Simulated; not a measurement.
A set of 12 reactions (substitution), with CCSD(T)/CBS values in kJ/mol:

```tsv
reaction	ΔE
`CC(C)(C)[CH2][In]([Cl])[Cl]` + `[NH]=[Nb]([F])([F])[F]` → `CC(C)(C)[N]=[Nb]([F])([F])[F]` + `[CH3][In]([Cl])[Cl]`	-13.2
`C#CSCC` + `C=C=N` → `C#CN=C=C` + `CCS`	41.9
`C[Si]C(C)C` + `BN[SiH2]F` → `BN(C)[SiH2]F` + `CC[Si]C`	31.3
`C/C=C(/C)F` + `O/C=C/[SiH3]` → `CO/C=C/[SiH3]` + `C/C=C\F`	62.4
`O=C(O)CCO` + H₂S → `O=C(O)CS` + CH₃OH	33.4
`C[C@@H](F)[C@H](F)Cl` + `[OH][In]([OH])[SH]` → `C[O][In]([OH])[SH]` + `FCC(F)Cl`	82.6
`CC(C)[SiH2]O` + `[OH][Ti]([OH])([OH])[OH]` → `CC(C)[O][Ti]([OH])([OH])[OH]` + `O[SiH3]`	43.7
`C#CC(C)[SiH3]` + `[NH2][Ga]([Cl])[Cl]` → `C[NH][Ga]([Cl])[Cl]` + `C#CC[SiH3]`	35.4
`O=C(O)CCO` + `N[SiH3]` → `OCCN[SiH3]` + `O=CO`	58.0
`[F][AlH][CH2][GeH3]` + H–F → `F[CH2][AlH][F]` + GeH₄	128.7
`CCCC(=O)OCC` + `[F][In]([F])[SH]` → `C[S][In]([F])[F]` + `CCCC(=O)OC`	28.5
`O=C(O)CCO` + CH₃OH → `COC(=O)CCO` + H₂O	-29.5
```

Program: an electronic-structure code. Geometries: PBE0-D4/def2-TZVP. ΔE: electronic, gas phase. CCSD(T)/CBS is the MP2 limit (def2-TZVPP, def2-QZVPP) plus CCSD(T) − MP2 in def2-TZVPP, frozen cores. This one scheme is used for every species. Double bonds are as drawn, so ΔE can hold a change between cis and trans. Functionals use def2-TZVPP. B3LYP here is the variant with VWN-RPA as its local correlation; programs differ in this. Elements past krypton have def2 core potentials. For Ga, Ge, In, Nb, Ti outer-core shells are correlated without core-valence functions, which leaves a few kJ/mol of doubt a bond. Scalar relativity is left out up to krypton. One conformer a species, not always the lowest.

**Question.** Give the mean, mean absolute and largest difference (level minus CCSD(T)/CBS, kJ/mol) for: PBE-D4, r2SCAN-D4, PBE0-D4, B3LYP-D4, ωB97X-V, ωB97M-V, B3LYP, SCS-MP2/def2-TZVPP, CCSD/def2-TZVPP, CCSD(T)/def2-TZVPP, HF/def2-QZVPP, MP2/def2-QZVPP, HF/CBS(def2), CCSD/CBS(def2). (An estimate is asked.)

**Answer.** The program gave:
| level | mean | mean absolute | largest |
| --- | --- | --- | --- |
| PBE-D4 | -4.6 | 6.0 | -19.8 |
| r2SCAN-D4 | -2.4 | 3.5 | -16.8 |
| PBE0-D4 | -2.1 | 4.2 | -12.5 |
| B3LYP-D4 | -6.2 | 7.0 | -24.3 |
| ωB97X-V | -2.8 | 4.1 | -22.2 |
| ωB97M-V | -0.5 | 3.0 | -17.2 |
| B3LYP | -7.9 | 9.7 | -32.5 |
| SCS-MP2/def2-TZVPP | -2.1 | 2.9 | -13.4 |
| CCSD/def2-TZVPP | -1.0 | 2.9 | -7.1 |
| CCSD(T)/def2-TZVPP | -1.0 | 2.2 | -4.1 |
| HF/def2-QZVPP | -7.2 | 9.8 | -33.4 |
| MP2/def2-QZVPP | 1.7 | 3.9 | 12.7 |
| HF/CBS(def2) | -7.2 | 9.8 | -33.5 |
| CCSD/CBS(def2) | 0.0 | 1.2 | -3.0 |

The largest T1 diagnostic in the set is 0.024, for `[OH][Ti]([OH])([OH])[OH]` (customary mark 0.02).

CCSD(T)/CBS is a level of theory with its own doubt, and the functionals carry their triple-zeta basis error, so these figures describe this set and don't rank the functionals.

Wall times of runs on species here (2 to 20 atoms): PBE-D4/def2-TZVPP single point (45 runs), 0.2 to 6 s each on 2 to 4 threads, plus one NVIDIA H100 GPU for 6 of the runs; B3LYP-D4/def2-TZVPP single point (45 runs), 0.25 to 9.6 s each on 2 to 4 threads, plus one NVIDIA H100 GPU for 6 of the runs; wB97X-V/def2-TZVPP single point (45 runs), 0.4 to 16 s each on 2 to 4 threads, plus one NVIDIA H100 GPU for 6 of the runs; MP2/def2-QZVPP single point (36 runs), 4.3 to 44 s each on 2 to 4 threads, plus one NVIDIA H100 GPU for 7 of the runs; CCSD(T)/def2-QZVPP single point (9 runs), 0.75 s to 8 min each on 2 to 4 threads, plus one NVIDIA H100 GPU for one of the runs; PBE0-D4/def2-TZVP vibrational analysis (34 runs), 0.8 s to 4.3 min each on 2 to 4 threads. They ran on various AMD EPYC, Arm Neoverse and Intel Xeon processors (where recorded). Some hosts and some GPUs were shared, and the program was a development build.
